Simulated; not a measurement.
Reactions of C2H3BClNO (`CB(Cl)N=C=O`).

Calculated with an electronic-structure code (gas phase, PBE0-D4/def2-TZVP geometries, no zero-point term in ΔE). CCSD(T)/CBS adds triple-zeta CCSD(T) − MP2 to the extrapolated MP2 energy (def2 sets, frozen cores). This one scheme is used for every species. DFT in def2-TZVPP. No spin–orbit coupling; open shells (•) take unrestricted orbitals. For Br outer-core shells are correlated without core-valence functions, which leaves a few kJ/mol of doubt a bond. Scalar relativity is left out up to krypton. One conformer a species, not always the lowest.

```csv
reaction,ωB97M-V (kcal/mol),MP2/CBS(def2) (kcal/mol),CCSD/CBS(def2) (kcal/mol)
`CB(Cl)N=C=O` + `Sc1ccccc1` → `CSc1ccccc1` + `O=C=NBCl`,13.7,12.7,13.6
`CB(Cl)N=C=O` + HCl → `CB(Cl)Cl` + `N=C=O`,4.2,4.2,4.8
`CB(Cl)N=C=O` → `C[B]Cl`• + `[N]=C=O`•,139.1,152.4,136.1
`CB(Cl)N=C=O` + H₂ → `O=C=NBCl` + CH₄,-3.2,-2.2,-4.2
`CB(Cl)N=C=O` + HCl → `O=C=NB(Cl)Cl` + CH₄,-16.9,-17.7,-15.9
`CB(Cl)N=C=O` + `O[SiH3]` → `CB(Cl)O[SiH3]` + `N=C=O`,-8.8,-7.7,-8.7
`CB(Cl)N=C=O` + `CCO` → `CCOB(C)Cl` + `N=C=O`,-10.3,-9.7,-10.0
`CB(Cl)N=C=O` + HBr → `CB(Cl)Br` + `N=C=O`,7.1,5.4,6.5
`CB(Cl)N=C=O` + NH₃ → `CB(N)Cl` + `N=C=O`,-5.9,-4.7,-5.5
`CB(Cl)N=C=O` + `CC(=O)O` → `CB(Cl)OC(C)=O` + `N=C=O`,1.3,2.3,1.2
```

(1) Give the CCSD(T)/CBS values in the same order. (Estimate.)

Largest T1 diagnostic: 0.026, for `[N]=C=O`•, so its coupled-cluster energy is less sure.

## Answers

(1) The program gave: 13.1, 4.4, 138.7, -3.3, -16.4, -8.7, -10.3, 6.1, -5.4, 1.1 kcal/mol.

Wall times of runs on species here (2 to 16 atoms): PBE0-D4/def2-TZVPP single point (22 runs), 0.05 to 9 s each on 2 to 4 threads, plus one NVIDIA H100 GPU for 4 of the runs; PBE0-D4/def2-TZVP vibrational analysis (19 runs), 0.15 s to 3.1 min each on 2 to 4 threads, plus one NVIDIA H100 GPU for one of the runs. They ran on various AMD EPYC and Arm Neoverse processors (where recorded). Some hosts and some GPUs were shared, and the program was a development build.
